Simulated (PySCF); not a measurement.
C$_{7}$H$_{7}$, charge +1, singlet, geometry from GFN2-xTB (a state made from the parent by changing its charge).

Here is a job for PySCF.
```python
from pyscf import gto, scf, dft

mol = gto.Mole()
mol.atom = '''
    C     2.341298   -0.216557    0.050682
    C     0.983721   -0.090989    0.021295
    C     0.365458    1.203046   -0.097174
    C    -0.998848    1.314949   -0.125493
    C    -1.796707    0.166185   -0.038893
    C    -1.227442   -1.109030    0.077300
    C     0.134192   -1.249261    0.107990
    H     2.990704    0.645080   -0.013569
    H     2.818365   -1.182385    0.139319
    H     0.997658    2.076426   -0.162660
    H    -1.467050    2.283766   -0.214261
    H    -2.873171    0.265752   -0.062196
    H    -1.868696   -1.975229    0.142052
    H     0.592154   -2.223475    0.197075
'''
mol.basis = '6-311g**'
mol.charge = 1
mol.spin = 0
mol.verbose = 5
mol.build()

mf = dft.RKS(mol)
mf.xc = 'pbe'
mf = mf.density_fit(auxbasis='def2-universal-jkfit')
mf.kernel()
```

**Question.** What HOMO-LUMO gap does DF-PBE/6-311G** run with PySCF give?

**Answer.** 2.24 eV

**Question.** What is the computed total energy (DF-PBE/6-311G**)?

**Answer.** -270.3550 Eh

**Question.** What Mulliken (on the basis functions themselves) charges in atom order does DF-PBE/6-311G** give?

**Answer.** C1 0.03, C2 -0.16, C3 0.03, C4 -0.07, C5 0.00, C6 -0.07, C7 0.03, H8 0.19, H9 0.19, H10 0.16, H11 0.17, H12 0.18, H13 0.17, H14 0.16

**Question.** Estimate the nuclear repulsion energy that DF-PBE/6-311G** returns for this input.

**Answer.** 261.1888 Eh

**Question.** Estimate the HOMO energy that DF-PBE/6-311G** returns for this input.

**Answer.** -11.98 eV

**Question.** Give the number of basis functions at the level DF-PBE/6-311G**.

**Answer.** 168

**Question.** Roughly what does it cost on one core?

**Answer.** around 40 core-seconds (rough).
